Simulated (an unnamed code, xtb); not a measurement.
One start, two levels: AlBr3 (intended: SMILES [Br][Al]([Br])[Br]), every atom displaced at random, sigma 0.30 A.

```xyz
4

Al     0.7336     0.3836     0.3955
Br     1.4225    -1.6072     0.8402
Br    -2.7263    -0.5758    -0.3054
Br     0.5703     1.7993    -0.9304
```
Charge 0, spin multiplicity 1.

With GFN2-xTB as run in xtb the first stationary point (minimum) lies 103.7 kcal/mol below the start; the intended bonds are there; point group D3h.

### Question
What does B3LYP (VWN5)-D3(BJ)/def2-TZVP, restricted (unnamed code) give from the same start?

### Answer
The same connectivity: the first stationary point (minimum) lies 98.8 kcal/mol below the start; the intended bonds are there; point group D3h.
Bond lengths (Å): Al1–Br2 2.239, Al1–Br3 2.239, Al1–Br4 2.239; angles (°): Br2–Al1–Br3 120.0, Br2–Al1–Br4 120.0, Br3–Al1–Br4 120.0.  Bonds are judged by distance (1.2 times the sum of covalent radii, 1.32 for bridging hydrogen, 1.5 where pieces are held stiffly; atoms across a flat four-ring of two O, N, S or halogen bridges, and doubly bridged s-block atoms, are not joined).
